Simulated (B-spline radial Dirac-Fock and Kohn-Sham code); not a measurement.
Subshell cross sections of Es⁴⁺, photon energy 150 eV

System: einsteinium as Es⁴⁺, 1s2 2s2 2p6 3s2 3p6 3d10 4s2 4p6 4d10 4f14 5s2 5p6 5d10 5f9 6s2 6p6.

Input file task.json (cfg lists n, l and occupation; rrms is the nuclear radius in fm):

```json
{"items": [{
  "Z": 99,
  "q": 4,
  "cfg": [[1, 0, 2], [2, 0, 2], [2, 1, 6], [3, 0, 2], [3, 1, 6], [3, 2, 10], [4, 0, 2], [4, 1, 6], [4, 2, 10], [4, 3, 14], [5, 0, 2], [5, 1, 6], [5, 2, 10], [5, 3, 9], [6, 0, 2], [6, 1, 6]],
  "A": 252,
  "rrms": 5.8505,
  "do": ["binding", "quiet", "photo", "scan"],
  "hv": [40.81, 44.2, 150, 546.0, 887.0, 1400.0, 1486.9, 1870.0, 6000, 9251.7, 15000, 16000.0, 22162.9, 52700.0, 84200.0, 100000]
}]}
```

Launch: `python xray_run.py task.json out`

These are calculated numbers from a radial B-spline solver; the model is the independent-particle Dirac-Slater model, thresholds from Dirac-Fock. The asymmetry parameter β is from the dipole term alone. Kinetic energies are from the vacuum level. Open shells are spread statistically over j, without multiplet splitting.

The last column is dσ/dΩ = σ/(4π) · [1 − (β/2) P₂(cos θ)] at θ = 0° from the beam of unpolarised light.

| subshell | electrons | binding (eV) | kinetic (eV) | σ (kb) | β | dσ/dΩ (kb/sr) |
| --- | --- | --- | --- | --- | --- | --- |
| 5f5/2 | 3.86 | 56.95 | 93.05 | 1620 | 0.72 | 82.7 |
| 5f7/2 | 5.14 | 54.93 | 95.07 | 1850 | 0.80 | 88.3 |
| 6s | 2 | 112.6 | 37.40 | 61.8 | -0.71 | 6.68 |
| 6p1/2 | 2 | 84.90 | 65.10 | 174 | 1.42 | 4.04 |
| 6p3/2 | 4 | 68.29 | 81.71 | 165 | -0.29 | 15.0 |

Branching ratios of the spin-orbit partners (statistical value in brackets): 5f 1.14 (1.33), 6p 0.95 (2.00).

At such low photon energies correlation between channels can change these cross sections by tens of per cent.
